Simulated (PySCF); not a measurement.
Members of one series of related molecules.

All values: PBE0/pcSseg-1 (PySCF) at GFN2-xTB geometries, gas phase, one conformer each.

(1) Rank by HOMO–LUMO gap, lowest first.
A. `N#CC[Si@@H]([SiH2]N)N([SiH3])[SiH3]`
B. `[SiH2](N)[Si@@H](COC)CC#N`
C. `N#CC[Si@@H](N[SiH3])[SiH2]N`
D. `[SiH2](N)[Si@H](CC#N)SC`
E. `CO[Si@@H](CC#N)[SiH2]N`
F. `C#C[Si@@H](CC#N)[SiH2]N`

(2) Rank by LUMO energy, lowest first.
A. `COC[Si@@H](CC#N)[SiH2]N`
B. `N#CC[Si@H](F)[SiH2]N`
C. `CO[Si@@H](CC#N)[SiH2]N`

(3) Rank by the highest IAO charge on any atom, lowest value first.
A. `[SiH2]([Si@H](CC#N)C#C)N`
B. `N#CC[Si@H](F)[SiH2]N`
C. `C=CC[Si@@H](CC#N)[SiH2]N`
D. `[Si@H]([SiH2]N)(CC#N)N[SiH3]`
E. `CC(=O)O[Si@H](CC#N)[SiH2]N`
F. `CCO[Si@@H](CC#N)[SiH2]N`

Answers

(1) D (5.92 eV), E (6.21 eV), A (6.36 eV), F (6.62 eV), C (6.81 eV), B (6.97 eV).

(2) B (-0.99 eV), C (-0.73 eV), A (-0.51 eV).

(3) C (+0.621 e), A (+0.636 e), D (+0.748 e), E (+0.840 e), F (+0.876 e), B (+0.953 e).

All values together:

```
                             SMILES       formula  μ (D)  HOMO (eV)  LUMO (eV)  lowest IAO charge (e)  highest IAO charge (e)  lowest Hirshfeld charge (e)  highest Hirshfeld charge (e)
            C#C[Si@@H](CC#N)[SiH2]N     C4H8N2Si2   2.36      -7.34      -0.72             -0.838 (N)             +0.636 (Si)                   -0.316 (N)                   +0.309 (Si)
        N#CC[Si@@H](N[SiH3])[SiH2]N    C2H11N3Si3   4.23      -7.47      -0.67             -0.926 (N)             +0.748 (Si)                   -0.330 (N)                   +0.356 (Si)
           C=CC[Si@@H](CC#N)[SiH2]N    C5H12N2Si2   2.75      -7.25      -0.61             -0.840 (N)             +0.621 (Si)                   -0.319 (N)                   +0.296 (Si)
            CCO[Si@@H](CC#N)[SiH2]N   C4H12N2OSi2   3.70      -7.28      -0.66             -0.840 (N)             +0.876 (Si)                   -0.319 (N)                   +0.349 (Si)
             CS[Si@@H](CC#N)[SiH2]N   C3H10N2SSi2   2.79      -6.95      -1.03             -0.837 (N)             +0.618 (Si)                   -0.315 (N)                   +0.282 (Si)
             CO[Si@@H](CC#N)[SiH2]N   C3H10N2OSi2   3.86      -6.94      -0.73             -0.835 (N)             +0.846 (Si)                   -0.316 (N)                   +0.337 (Si)
N#CC[Si@@H]([SiH2]N)N([SiH3])[SiH3]    C2H13N3Si4   3.08      -7.25      -0.89             -1.032 (N)             +0.747 (Si)                   -0.348 (N)                   +0.349 (Si)
            COC[Si@@H](CC#N)[SiH2]N   C4H12N2OSi2   4.25      -7.48      -0.51             -0.841 (N)             +0.625 (Si)                   -0.319 (N)                   +0.288 (Si)
           CC(C)[Si@H](CC#N)[SiH2]N    C5H14N2Si2   2.59      -7.34      -0.55             -0.840 (N)             +0.614 (Si)                   -0.319 (N)                   +0.291 (Si)
               N#CC[Si@H](F)[SiH2]N    C2H7FN2Si2   3.74      -7.74      -0.99             -0.839 (N)             +0.953 (Si)                   -0.317 (N)                   +0.380 (Si)
         CC(=O)O[Si@H](CC#N)[SiH2]N  C4H10N2O2Si2   3.78      -7.32      -0.69             -0.844 (N)             +0.840 (Si)                   -0.320 (N)                   +0.348 (Si)
```

Conformers: `[CH:1]#[C:2][Si@@H:3]([CH2:4][C:5]#[N:6])[SiH2:7][NH2:8]` with C2–Si3–C4–C5 80°, C2–Si3–Si7–N8 -49°, Si3–Si7–N8–H -47° and 172°; `[N:1]#[C:2][CH2:3][Si@@H:4]([NH:5][SiH3:6])[SiH2:7][NH2:8]` with C2–C3–Si4–N5 -62°, C3–Si4–N5–Si6 -56°, C3–Si4–Si7–N8 119°, Si4–Si7–N8–H 50° and -172°; `[CH2:1]=[CH:2][CH2:3][Si@@H:4]([CH2:5][C:6]#[N:7])[SiH2:8][NH2:9]` with C1–C2–C3–Si4 -102°, C2–C3–Si4–C5 59°, C3–Si4–C5–C6 70°, C3–Si4–Si8–N9 -121°, Si4–Si8–N9–H 51° and -171°; `[CH3:1][CH2:2][O:3][Si@@H:4]([CH2:5][C:6]#[N:7])[SiH2:8][NH2:9]` with C1–C2–O3–Si4 -65°, C2–O3–Si4–C5 -176°, O3–Si4–C5–C6 169°, O3–Si4–Si8–N9 -175°, Si4–Si8–N9–H -177° and 42°; `[CH3:1][S:2][Si@@H:3]([CH2:4][C:5]#[N:6])[SiH2:7][NH2:8]` with C1–S2–Si3–C4 180°, S2–Si3–C4–C5 -178°, S2–Si3–Si7–N8 -137°, Si3–Si7–N8–H 177° and -40°; `[CH3:1][O:2][Si@@H:3]([CH2:4][C:5]#[N:6])[SiH2:7][NH2:8]` with C1–O2–Si3–C4 -179°, O2–Si3–C4–C5 169°, O2–Si3–Si7–N8 -168°, Si3–Si7–N8–H 56° and -79°; `[N:1]#[C:2][CH2:3][Si@@H:4]([SiH2:5][NH2:6])[N:7]([SiH3:8])[SiH3:9]` with C2–C3–Si4–Si5 56°, C3–Si4–Si5–N6 -11°, Si4–Si5–N6–H -42° and 177°, C3–Si4–N7–Si8 -55°; `[CH3:1][O:2][CH2:3][Si@@H:4]([CH2:5][C:6]#[N:7])[SiH2:8][NH2:9]` with C1–O2–C3–Si4 -177°, O2–C3–Si4–C5 55°, C3–Si4–C5–C6 61°, C3–Si4–Si8–N9 178°, Si4–Si8–N9–H -52° and 169°; `[CH3:1][CH:2]([CH3:3])[Si@H:4]([CH2:5][C:6]#[N:7])[SiH2:8][NH2:9]` with C1–C2–Si4–C5 74°, C2–Si4–C5–C6 -72°, C2–Si4–Si8–N9 114°, Si4–Si8–N9–H -46° and 174°; `[N:1]#[C:2][CH2:3][Si@H:4]([F:5])[SiH2:6][NH2:7]` with C2–C3–Si4–F5 -178°, C3–Si4–Si6–N7 178°, Si4–Si6–N7–H 170° and -50°; `[CH3:1][C:2](=[O:3])[O:4][Si@H:5]([CH2:6][C:7]#[N:8])[SiH2:9][NH2:10]` with C1–C2–O4–Si5 178°, C2–O4–Si5–C6 -177°, O4–Si5–C6–C7 -168°, O4–Si5–Si9–N10 171°, Si5–Si9–N10–H 175° and -42°.

Time and hardware: 11 timed runs behind this (PBE0/pcSseg-1 NMR shielding; inputs of 14 to 23 atoms) took 40 s to 1.8 min of wall time each (median 69 s), on one thread of Arm Neoverse N1 or Arm Neoverse V2. The hosts were shared, so the times are rough.
